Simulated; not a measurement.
Species: U3+. Configuration: [Rn] 5f2 7f1 (not the ground configuration).

Calculated with a radial shooting solver on a logarithmic mesh with Libxc functionals: scalar-relativistic Kohn-Sham, PBE, spin-polarised, spherical densities, point nucleus; open shells are filled with parallel spins first (spin-orbit coupling, left out, can overturn this in heavy ions).

Energy parts (eV):
| part | energy |
|---|---|
| total | -761289.16 |
| kinetic | 896602.50 |
| electron-nucleus | -1925323.72 |
| Hartree | 280241.66 |
| exchange-correlation | -12809.60 |

Orbitals (lengths in bohr, moments of r in powers of bohr; <r^-3> diverges for s and p1/2; r(90%) holds 90 % of the orbital's charge):
orbital,occ.,eigenvalue (eV),<1/r>,r(90%),<r^-3>,<r>
1s up,1,-116145.2,123.1,0.0253,-,0.01363
1s down,1,-116145.2,123.1,0.0253,-,0.01363
2s up,1,-21744.07,28.98,0.0895,-,0.05727
2s down,1,-21744.07,28.98,0.0895,-,0.05727
2p up,3,-18057.05,24.15,0.0874,47540,0.05340
2p down,3,-18057.05,24.15,0.0874,47540,0.05340
3s up,1,-5516.078,10.68,0.217,-,0.1478
3s down,1,-5515.878,10.68,0.217,-,0.1478
3p up,3,-4493.162,9.319,0.228,11530,0.1521
3p down,3,-4492.954,9.319,0.228,11530,0.1521
3d up,5,-3609.112,8.647,0.214,1280,0.1384
3d down,5,-3608.952,8.647,0.214,1280,0.1383
4s up,1,-1431.543,4.657,0.458,-,0.3201
4s down,1,-1431.412,4.657,0.458,-,0.3201
4p up,3,-1097.571,4.093,0.498,3031,0.3449
4p down,3,-1097.463,4.093,0.498,3031,0.3449
4d up,5,-762.5369,3.697,0.529,306.7,0.3580
4d down,5,-762.4194,3.697,0.529,306.6,0.3580
4f up,7,-407.4838,3.353,0.550,68.46,0.3546
4f down,7,-407.2928,3.353,0.549,68.46,0.3545
5s up,1,-345.0108,2.097,0.941,-,0.6668
5s down,1,-344.3384,2.100,0.939,-,0.6661
5p up,3,-241.9154,1.808,1.07,715.6,0.7508
5p down,3,-241.0033,1.812,1.07,718.6,0.7498
5d up,5,-133.5073,1.502,1.28,59.12,0.8804
5d down,5,-132.3405,1.505,1.28,59.46,0.8790
5f up,2,-36.1470,0.9854,2.08,6.316,1.325
5f down,0,-34.8874,0.9814,2.10,6.281,1.334
6s up,1,-80.5914,0.9152,2.03,-,1.441
6s down,1,-79.3484,0.9118,2.04,-,1.445
6p up,3,-54.4528,0.7480,2.46,129.6,1.727
6p down,3,-53.4534,0.7433,2.47,127.4,1.736
7f up,1,-7.9111,0.1731,11.0,0.2764,7.879

The highest occupied level is 7f up at -7.911 eV. The configuration is held as typed, so some empty levels lie below it. Spin moment in Bohr magnetons: 3.

Cost: the calculation behind this needed 0.33 s (wall time) on one thread (processor not recorded).
